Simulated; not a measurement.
C₂H₈AgBr₂N₂⁻, that is Ag(en)Br2 with one electron more. Total charge -1; triplet. Geometry PBE-D4/def2-SVP, that of the neutral doublet; atoms count from 1.

Cartesian coordinates in Å:
```
Ag 1.239 0.026 1.365
N 0.347 -1.363 -0.270
C -0.888 -0.774 -0.800
C -0.724 0.741 -0.976
N -0.330 1.362 0.294
H 1.075 -1.483 -0.986
H 0.222 -2.277 0.183
H -1.211 -1.225 -1.766
H -1.700 -0.972 -0.068
H 0.082 0.939 -1.715
H -1.661 1.166 -1.402
H -1.118 1.478 0.945
H 0.114 2.283 0.196
Br 1.896 1.976 2.807
Br 2.655 -1.877 2.193
```

In the def2 sets Ag takes a core potential; there is no spin–orbit coupling. The highest occupied level of the charge -1 triplet lies above zero (up to 1.83 eV). By energy differences it is unbound by 0.62 eV (vertical, against the charge 0 doublet, at PBE0-D4/def2-TZVP) and held by the finite basis. At PBE0-D4/def2-TZVP a singlet of charge -1 lies 2.86 eV below the triplet at the same geometry.

Q: Estimate the Mulliken populations from the PBE0/def2-TZVP orbitals of the program.

A: 
```json
{"atom": "Ag1", "charge (e)": "-0.25", "spin (α − β)": "1.06", "d electrons": "9.59"}
{"atom": "N2", "charge (e)": "-0.34", "spin (α − β)": "0.01", "d electrons": "–"}
{"atom": "C3", "charge (e)": "0.15", "spin (α − β)": "-0.23", "d electrons": "–"}
{"atom": "C4", "charge (e)": "0.15", "spin (α − β)": "-0.22", "d electrons": "–"}
{"atom": "N5", "charge (e)": "-0.34", "spin (α − β)": "0.01", "d electrons": "–"}
{"atom": "H6", "charge (e)": "0.16", "spin (α − β)": "0.11", "d electrons": "–"}
{"atom": "H7", "charge (e)": "0.18", "spin (α − β)": "0.10", "d electrons": "–"}
{"atom": "H8", "charge (e)": "0.02", "spin (α − β)": "0.08", "d electrons": "–"}
{"atom": "H9", "charge (e)": "-0.04", "spin (α − β)": "0.17", "d electrons": "–"}
{"atom": "H10", "charge (e)": "-0.04", "spin (α − β)": "0.16", "d electrons": "–"}
{"atom": "H11", "charge (e)": "0.02", "spin (α − β)": "0.08", "d electrons": "–"}
{"atom": "H12", "charge (e)": "0.15", "spin (α − β)": "0.11", "d electrons": "–"}
{"atom": "H13", "charge (e)": "0.18", "spin (α − β)": "0.10", "d electrons": "–"}
{"atom": "Br14", "charge (e)": "-0.50", "spin (α − β)": "0.23", "d electrons": "–"}
{"atom": "Br15", "charge (e)": "-0.50", "spin (α − β)": "0.23", "d electrons": "–"}
```
Mulliken values depend strongly on the basis.

Q: Where does the spin sit?

A: Summed by element: Ag 1.06, N 0.01, C -0.45, H 0.92, Br 0.46, of 2 unpaired in all. Largest on single atoms: Ag1 1.06, Br14 0.23, Br15 0.23.

Q: And the Mayer bond orders between heavy atoms (over 0.3)?

A: Ag1–Br14 0.61 (2.51 Å); Ag1–Br15 0.61 (2.51 Å); N2–C3 1.05 (1.47 Å); C3–C4 1.12 (1.53 Å); C4–N5 1.05 (1.47 Å).
